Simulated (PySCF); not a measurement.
# Electron correlation in Am (americium, neutral)

[Rn] 5f6 6d1 7s2, one real determinant (an excited configuration). Computed with PySCF 2.14 in cc-pVDZ-X2C, with the spin-free X2C one-electron Hamiltonian (Gaussian nucleus). Frozen: [Kr] 4d10 4f14; 35 electrons correlated.

MP2 pair energies summed by pair of shells (mhartree):

```
 pair   energy  share (%)
5f-6p  -145.42       16.0
5d-5f  -129.69       14.3
5d-5d  -120.42       13.3
5d-6p   -94.97       10.5
6p-6p   -90.22        9.9
5f-5f   -64.39        7.1
6p-7s   -31.66        3.5
5p-5d   -28.18        3.1
5d-6s   -26.97        3.0
6s-6p   -24.93        2.7
5f-6s   -23.54        2.6
6p-6d   -18.34        2.0
5f-7s   -16.46        1.8
7s-7s   -14.72        1.6
5p-5f   -11.66        1.3
5f-6d   -11.20        1.2
6d-7s    -8.83        1.0
5p-5p    -8.37        0.9
5p-6p    -6.55        0.7
5d-7s    -6.05        0.7
5d-6d    -4.64        0.5
5s-5d    -4.37        0.5
5p-6s    -4.02        0.4
6s-6s    -3.90        0.4
5s-5p    -2.42        0.3
6s-6d    -1.76        0.2
5s-5f    -1.53        0.2
6s-7s    -1.36        0.1
5s-6p    -0.62        0.1
5s-5s    -0.52        0.1
```

Total MP2 correlation energy: -908.52 mhartree.

Same-spin part -372.73 and opposite-spin part -535.78 mhartree; SCS-MP2 scales them by 1/3 and 6/5 to -767.18 mhartree.

The reference is one real determinant that mixes LS terms of this configuration.

This basis was not built for core-valence correlation, so the inner-shell part is incomplete.
